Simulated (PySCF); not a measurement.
A computed series [M(H2O)4]2+

Computed with PySCF 2.14.0, PBE0, def2-SVP on the ligands, density fitting, scalar-relativistic core potentials, no spin-orbit coupling, vacuum. Each member is relaxed from one template within its symmetry. Distances are means of the shortest metal–ligand contacts, charges and spins Mulliken's; removal energies are rigid, with the ligand's formal charge and no counterpoise, so too large; for an anion taken off a cation in vacuum most of it is the attraction of opposite charges, and multiply charged cations can part far more cheaply with an electron moved from ligand to metal. lcecp potentials hold a fixed number of 4f electrons in the core, out of states, spins and gaps.

```json
{"metal": "Gd", "basis on the metal": "lcecp-0-SVP with ECP54", "point group": "S4", "M–H2O (Å)": "2.499", "charge on M (e)": "1.26", "removal of one H2O (eV)": "1.82", "strongest infrared band, degenerate modes summed (cm⁻¹)": "–", "unstable modes (below −25 cm⁻¹)": "not given"}
```

Q: Order these by the M–H2O distance, lowest first.
A. Sm, lcecp-0-SVP with ECP52
B. Tm, lcecp-0-SVP with ECP59
C. Ce, lcecp-0-SVP with ECP48
D. Hg, def2-SVP with ECP60
E. Ra, CRENBL with ECP78

A: D (2.253), B (2.433), A (2.530), C (2.606), E (2.753).

Q: What else do they give?

A: 
```json
{"metal": "Ce", "basis on the metal": "lcecp-0-SVP with ECP48", "point group": "S4", "M–H2O (Å)": "2.606", "charge on M (e)": "1.32", "removal of one H2O (eV)": "1.68", "strongest infrared band, degenerate modes summed (cm⁻¹)": "–", "unstable modes (below −25 cm⁻¹)": "not given"}
{"metal": "Sm", "basis on the metal": "lcecp-0-SVP with ECP52", "point group": "S4", "M–H2O (Å)": "2.530", "charge on M (e)": "1.27", "removal of one H2O (eV)": "1.78", "strongest infrared band, degenerate modes summed (cm⁻¹)": "504", "unstable modes (below −25 cm⁻¹)": "0 (lowest -14 cm⁻¹, within noise)"}
{"metal": "Tm", "basis on the metal": "lcecp-0-SVP with ECP59", "point group": "S4", "M–H2O (Å)": "2.433", "charge on M (e)": "1.21", "removal of one H2O (eV)": "1.91", "strongest infrared band, degenerate modes summed (cm⁻¹)": "–", "unstable modes (below −25 cm⁻¹)": "1 (soft)"}
{"metal": "Hg", "basis on the metal": "def2-SVP with ECP60", "point group": "S4", "M–H2O (Å)": "2.253", "charge on M (e)": "1.05", "removal of one H2O (eV)": "2.13", "strongest infrared band, degenerate modes summed (cm⁻¹)": "3859", "unstable modes (below −25 cm⁻¹)": "0"}
{"metal": "Ra", "basis on the metal": "CRENBL with ECP78", "point group": "S4", "M–H2O (Å)": "2.753", "charge on M (e)": "1.45", "removal of one H2O (eV)": "1.51", "strongest infrared band, degenerate modes summed (cm⁻¹)": "–", "unstable modes (below −25 cm⁻¹)": "1 (soft)"}
```

From Ce to Tm the M–H2O distance shrinks by 0.17 Å, the lanthanide contraction, and the energy to remove one H2O rises by 0.23 eV.

Members with unstable modes aren't minima as they stand: saddle points kept by symmetry or, where the modes are soft, flat surfaces and noise. Moved off a saddle point of the template and relaxed again: Ce, Sm, Gd, Tm, Hg, Ra. One start shape was tried for each, so a minimum needn't be the lowest isomer. Oxidation states forced by the potential, rare, strongly oxidising or of another configuration in reality: [Ce(H2O)4]2+, [Gd(H2O)4]2+.

Cost: 22 timed runs behind this (inputs of 13 atoms) took 1.1 s to 3.6 min of wall time each (median 34 s), on 2 to 4 threads of Arm Neoverse V1 or Arm Neoverse V2. The hosts were shared, so the times are rough.
